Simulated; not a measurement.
Trial structure: SiGeF4, start arrangement: direct bond, ends eclipsed.

```xyz
6

Si     0.0000     0.0000    -1.1700
Ge     0.0000     0.0000     1.1400
F      1.4549     0.0000    -2.0100
F     -1.4549     0.0000    -2.0100
F      1.5329     0.0000     2.0250
F     -1.5329     0.0000     2.0250
```
Charge 0, spin multiplicity 1.

Method: PBE-D3(BJ)/def2-TZVP, restricted.

After 6 energy evaluations the energy has fallen by 13.2 kcal/mol and the network of the start is kept, and the end is planar, 5 bonds (4 F with 1 neighbour, 1 Ge with 3 neighbours, 1 Si with 3 neighbours). The end point (C2v): first-order saddle, 391i cm⁻¹. The lowest imaginary mode moves mainly Si1. The symmetry of the start probably held the run here.
Displaced along the imaginary mode, the structure relaxes by a further 52.5 kcal/mol and now the bonds are those of the previous point: three-dimensional, 5 bonds (4 F with 1 neighbour, 1 Ge with 3 neighbours, 1 Si with 3 neighbours) (now against before: Ge–Si 2.71 against 2.15 Å; sorted bond angles differing by up to 23°; F–Ge–Si–F torsions 72/176° against 0/180°). The end point (Cs): minimum.

Final geometry:
```xyz
6

Si     0.0000     0.4731    -1.2416
Ge     0.0000    -0.5918     1.2540
F      1.2661    -0.1111    -2.0535
F     -1.2661    -0.1111    -2.0535
F      1.3513     0.2337     2.0473
F     -1.3513     0.2337     2.0473
```

Another start of this set ends 23.8 kcal/mol lower at this level ([F][Ge][Si](F)(F)F; Cs). Bonds are judged by distance (1.2 times the sum of covalent radii, 1.32 for bridging hydrogen, 1.5 where pieces are held stiffly; atoms across a flat four-ring of two O, N, S or halogen bridges, and doubly bridged s-block atoms, are not joined).
